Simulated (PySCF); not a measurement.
Level of theory: CAM-B3LYP-D3(BJ)/def2-TZVP (PySCF).

```python
import json, numpy as np
from pyscf import gto, dft
from fastk import lowrank_exchange
atoms = """
C      1.771235    -1.066344     0.190392
C      1.134632     0.051752    -0.158287
N     -0.218373     0.226613    -0.335390
C     -1.089031    -0.868806     0.000761
C     -0.753641     1.546518    -0.098464
H      1.259613    -1.987651     0.425174
H      2.849447    -1.073088     0.228646
H      1.709100     0.948846    -0.362552
H     -1.090956    -1.089425     1.077624
H     -0.777123    -1.769128    -0.528150
H     -2.106089    -0.628053    -0.304777
H     -0.063929     2.296317    -0.483555
H     -0.920332     1.751420     0.968055
H     -1.704552     1.661028    -0.619478
"""
def scf(charge, spin, dm0=None):
    mol = gto.M(atom=atoms, basis='def2-tzvp', ecp={}, charge=charge, spin=spin, verbose=4, max_memory=5040)
    mf = dft.KS(mol, xc='cam-b3lyp').density_fit(auxbasis="def2-universal-jkfit")
    mf.disp = 'd3bj'
    mf.grids.level = 3
    mf.conv_tol = 1e-8
    mf.max_cycle = 60
    mf.kernel(dm0)
    if not mf.converged:
        mf = mf.newton().run(mf.mo_coeff, mf.mo_occ).undo_soscf()
    return mf
mf = scf(0, 0)
lowrank_exchange(mf)  # same exchange matrices as the stock routine, built faster for response steps
e, occ = np.ravel(mf.mo_energy), np.ravel(mf.mo_occ)
ev = 27.211386245988
occupied, empty = np.sort(e[occ > 0]) * ev, np.sort(e[occ == 0]) * ev
print("highest occupied levels (eV):", np.round(occupied[-6:], 3))
print("lowest empty levels (eV):", np.round(empty[:6], 3))
res = dict(converged=bool(mf.converged), energy=mf.e_tot, dispersion=float(mf.get_dispersion()) if mf.do_disp() else 0.0, nlc=bool(mf.do_nlc()), nao=mf.mol.nao, cycles=mf.cycles,
           occupied=occupied[-8:].tolist(), empty=empty[:8].tolist(), dipole=mf.dip_moment().tolist(), s2=float(mf.spin_square()[0]),
           mulliken=mf.mulliken_pop(verbose=3)[1].tolist(), meta_lowdin=mf.mulliken_meta(verbose=3)[1].tolist())
mf.grids = dft.gen_grid.Grids(mf.mol).set(level=1).build()  # coarser grid for the response steps
for singlet, n in ((True, 6), (False, 3)):
    td = mf.TDA(); td.singlet = singlet; td.nstates = n; td.conv_tol = 1e-4; td.kernel(); td.analyze(verbose=3)
    res["singlets" if singlet else "triplets"] = dict(e=(td.e * ev).tolist(), converged=np.ravel(td.converged).tolist(), f=td.oscillator_strength().tolist() if singlet else None)
json.dump(res, open("result.json", "w"))
```

Output (fastk is a local helper that only speeds up exchange builds; the second block of atomic charges is the meta-Löwdin one):

```
nuclear repulsion = 182.219220384668
number of shells = 91
number of NR pGTOs = 302
number of NR cGTOs = 209
basis = def2-tzvp
ecp = {}

******** <class 'pyscf.df.df_jk.DFRKS'> ********
method = DFRKS
initial guess = minao
damping factor = 0
level_shift factor = 0
DIIS = <class 'pyscf.scf.diis.CDIIS'>
diis_start_cycle = 1
diis_space = 8
diis_damp = 0
SCF conv_tol = 1e-08
SCF conv_tol_grad = None
SCF max_cycles = 60
direct_scf = False
XC library pyscf.dft.libxc version 7.1.2
    S. Lehtola, C. Steigemann, M. J. T. Oliveira, and M. A. L. Marques,  SoftwareX 7, 1–5 (2018)
XC functionals = cam-b3lyp
    T. Yanai, D. P. Tew, and N. C. Handy,  Chem. Phys. Lett. 393, 51 (2004)
radial grids:
    Treutler-Ahlrichs [JCP 102, 346 (1995); DOI:10.1063/1.469408] (M4) radial grids

becke partition: Becke, JCP 88, 2547 (1988); DOI:10.1063/1.454033
grids dens level: 3
symmetrized grids: False
small_rho_cutoff = 0
Initial guess from minao.
tot grids = 158648
******** <class 'pyscf.df.df.DF'> ********
auxbasis = def2-universal-jkfit
Create RSH-DF object <pyscf.df.df.DF object at 0x7df255ef1d0> for omega=0.33
******** <class 'pyscf.df.df.DF'> ********
auxbasis = auxmol.basis = def2-universal-jkfit
Calc dispersion correction with DFTD3.
Parameters: xc=cam-b3lyp, version=d3bj, atm=False
init E= -213.112004316795
  HOMO = -0.230391012798663  LUMO = -0.0136732214993032  gap/eV = 5.89719
cycle= 1 E= -212.50012877002  delta_E= 0.612  |g|= 0.324  |ddm|= 2.55
  HOMO = -0.213604477322377  LUMO = 0.073484573148895  gap/eV = 7.81209
cycle= 2 E= -212.509104422167  delta_E= -0.00898  |g|= 0.282  |ddm|= 0.472
  HOMO = -0.252671075065727  LUMO = 0.0701866153748984  gap/eV = 8.78541
cycle= 3 E= -212.528084318794  delta_E= -0.019  |g|= 0.0511  |ddm|= 0.205
  HOMO = -0.258813192912761  LUMO = 0.0685180282185255  gap/eV = 8.90714
cycle= 4 E= -212.528525755235  delta_E= -0.000441  |g|= 0.0318  |ddm|= 0.0581
  HOMO = -0.254806455292034  LUMO = 0.0701465005758488  gap/eV = 8.84242
cycle= 5 E= -212.528753017271  delta_E= -0.000227  |g|= 0.00433  |ddm|= 0.0252
  HOMO = -0.255184512046689  LUMO = 0.0701753068295697  gap/eV = 8.85349
cycle= 6 E= -212.528757191239  delta_E= -4.17e-06  |g|= 0.00191  |ddm|= 0.0048
  HOMO = -0.255164319258292  LUMO = 0.0701392148304715  gap/eV = 8.85196
cycle= 7 E= -212.52875801007  delta_E= -8.19e-07  |g|= 0.000462  |ddm|= 0.00209
  HOMO = -0.255147049483611  LUMO = 0.0701634806326617  gap/eV = 8.85215
cycle= 8 E= -212.528758090454  delta_E= -8.04e-08  |g|= 0.000159  |ddm|= 0.000918
  HOMO = -0.255155341360656  LUMO = 0.0701620841267681  gap/eV = 8.85234
cycle= 9 E= -212.528758100036  delta_E= -9.58e-09  |g|= 5.17e-05  |ddm|= 0.000397
  HOMO = -0.255156925562694  LUMO = 0.0701616133949312  gap/eV = 8.85237
Extra cycle  E= -212.528758100348  delta_E= -3.12e-10  |g|= 4.74e-05  |ddm|= 8.52e-05
converged SCF energy = -212.528758100348
highest occupied levels (eV): [-12.668 -12.469 -12.147 -11.504 -10.074  -6.943]
lowest empty levels (eV): [1.909 2.3   2.868 3.224 3.518 3.841]
Calc dispersion correction with DFTD3.
Parameters: xc=cam-b3lyp, version=d3bj, atm=False
Dipole moment(X, Y, Z, Debye): -1.26877,  0.87159,  0.10689
 ** Mulliken atomic charges  **
charge of    0C =     -0.39749
charge of    1C =     -0.00452
charge of    2N =     -0.09512
charge of    3C =     -0.30943
charge of    4C =     -0.27833
charge of    5H =      0.11668
charge of    6H =      0.11217
charge of    7H =      0.10957
charge of    8H =      0.12361
charge of    9H =      0.13927
charge of   10H =      0.12227
charge of   11H =      0.12346
charge of   12H =      0.11372
charge of   13H =      0.12416
 ** Mulliken atomic charges  **
charge of    0C =     -0.38576
charge of    1C =     -0.00727
charge of    2N =     -0.14552
charge of    3C =     -0.23142
charge of    4C =     -0.22500
charge of    5H =      0.11131
charge of    6H =      0.12009
charge of    7H =      0.11062
charge of    8H =      0.09248
charge of    9H =      0.12150
charge of   10H =      0.11542
charge of   11H =      0.11826
charge of   12H =      0.09153
charge of   13H =      0.11378
tot grids = 48088

******** <class 'pyscf.tdscf.rks.TDA'> for <class 'pyscf.df.df_jk.DFRKS'> ********
nstates = 6 singlet
deg_eia_thresh = 1.000e-03
wfnsym = None
conv_tol = 0.0001
eigh lindep = 1e-12
eigh level_shift = 0
eigh max_cycle = 100

Excitation energies (eV)
[5.99420958 6.42918792 6.79103411 7.12901049 7.45861879 7.71553234]

** Singlet excitation energies and oscillator strengths **
Excited State   1:      5.99421 eV    206.84 nm  f=0.0823
Excited State   2:      6.42919 eV    192.85 nm  f=0.2675
Excited State   3:      6.79103 eV    182.57 nm  f=0.0931
Excited State   4:      7.12901 eV    173.92 nm  f=0.0932
Excited State   5:      7.45862 eV    166.23 nm  f=0.0065
Excited State   6:      7.71553 eV    160.69 nm  f=0.0101

******** <class 'pyscf.tdscf.rks.TDA'> for <class 'pyscf.df.df_jk.DFRKS'> ********
nstates = 3 triplet
deg_eia_thresh = 1.000e-03
wfnsym = None
conv_tol = 0.0001
eigh lindep = 1e-12
eigh level_shift = 0
eigh max_cycle = 100

Excitation energies (eV)
[4.06142784 5.92708123 6.57135506]

** Triplet excitation energies and oscillator strengths **
Excited State   1:      4.06143 eV    305.27 nm  f=0.0000
Excited State   2:      5.92708 eV    209.18 nm  f=0.0000
Excited State   3:      6.57136 eV    188.67 nm  f=0.0000
```

Cost: roughly 2.7 core-minutes.
